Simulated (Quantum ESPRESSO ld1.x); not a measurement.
Task: All-electron atom: Fm XCIII in [He] 2s2 2p4. Calculated with ld1.x of Quantum ESPRESSO 7.5: Dirac Kohn-Sham, PBEsol, spin-unpolarised, spherical densities, point nucleus; open shells are shared between the two j in proportion to 2j + 1. Some entries of the table are withheld. Estimate them.

orbital,occ.,eigenvalue (Ry),<r^2> (bohr^2),<1/r> (bohr^-1)
1s1/2,2,(1),0.0002032,145.2
2s1/2,2,-2791.52,0.002841,38.24
2p1/2,1.33333,-2744.01,0.001902,(2)
2p3/2,2.66667,-2290.43,0.002961,(3)

Result: 
(1) 1s1/2 eigenvalue (Ry): -11325.4
(2) 2p1/2 <1/r> (bohr^-1): 37.96
(3) 2p3/2 <1/r> (bohr^-1): 25.76

Run time: the run behind this took 0.57 s of wall time on one thread (processor not recorded).
